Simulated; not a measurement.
H2B2, SMILES `B=B` (charge 0, multiplicity 3).

Cartesian coordinates (Å):
SMILES: B=B
```xyz
4

B     -0.7521     0.0208     0.2071
B      0.7521    -0.0219     0.2657
H     -1.9226     0.0558     0.1617
H      1.9226    -0.0547     0.3113
```
Charge 0, spin multiplicity 3.

Task: Give the CASSCF energy and the corrected energy for frozen-core fic-MRCISD+Q@CASSCF(2e,2o)/cc-pVTZ // B3LYP-D3(BJ)/def2-TZVP run with an electronic-structure code.

Result: 
For a triplet with two electrons in two orbitals, the natural occupations are 1.00, 1.00 by construction and CASSCF equals ROHF. The CASSCF energy comes out as -50.4354 Ha and the corrected energy is -50.6280 Ha. The weight of the reference comes out as 0.920.
